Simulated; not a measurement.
CN, charge -1, singlet, geometry from GFN2-xTB (a state made from the parent by changing its charge) (a gas-phase anion, which may not be bound at this level); CAM-B3LYP/def2-TZVP.

The input:
Input:
```yaml
crystal:
  periodic: [false, false, false]
  atoms:
    - {symbol: C, position_ang: [-0.00000000, -0.00000000, -0.64624071]}
    - {symbol: N, position_ang: [0.00000000, 0.00000000, 0.55392061]}
basis:
  gaussian:
    orbitals: def2-TZVP
hamiltonian:
  xc: cam_b3lyp
total_charge: -1
accuracy: high
```

It wrote (shortened):

```
Functional definition: CAM-B3LYP
882 factors; integrals over basis functions are off by at most 3.7e-9 eV
198 factors; integrals over basis functions are off by at most 2.3e-9 eV
mean field evaluation 1: about -2526.2687 eV, gradient 8.2e0 eV
mean field evaluation 2: about -2526.2301 eV, gradient 1.1e1 eV
mean field evaluation 4: about -2526.4730 eV, gradient 2.8e-1 eV
mean field evaluation 8: about -2526.4758 eV, gradient 1.7e-2 eV
mean field evaluation 16: about -2526.4758 eV, gradient 5.7e-7 eV
mean field -2526.47579820 eV, -92.8462730772 hartree, gradient 1.6e-8 eV, S^2 0.000000; 0 other end points of the search recorded, 0 dependent functions left out
reference -2526.47581098 eV, -92.8462735468 hartree; 7, 7 occupied and 55, 55 virtual orbitals, 882 factors
Total energy: -2526.47581098 eV, -92.8462735468 hartree
```
